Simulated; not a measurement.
The numbers below are computed, except where a source is named.
Rf+, 103 electrons, occupied as [Rn] 5f14 6d1 7s1 7p1 (not the ground configuration). Level of theory: Dirac Kohn-Sham, BLYP, spin-unpolarised, spherical densities, finite nucleus; open shells are shared between the two j in proportion to 2j + 1; Fermi nuclear charge, rms radius 5.95 fm (estimated from 0.836 A^(1/3) + 0.57 fm) (a radial shooting solver on a logarithmic mesh with Libxc functionals).

X-ray form factor f0, the Fourier transform of the density (f0(0) = 103):

| sin(theta)/lambda (1/angstrom) | f0 (electrons) |
|---|---|
| 0.05 | 101.612 |
| 0.1 | 98.195 |
| 0.15 | 93.890 |
| 0.2 | 89.245 |
| 0.25 | 84.474 |
| 0.3 | 79.736 |
| 0.4 | 70.897 |
| 0.5 | 63.357 |
| 0.6 | 57.142 |
| 0.8 | 47.752 |
| 1 | 41.011 |
| 1.25 | 34.719 |
| 1.5 | 29.714 |
| 2 | 21.917 |

Run time: the calculation behind this took 0.3 s of wall time on one thread (processor not recorded).
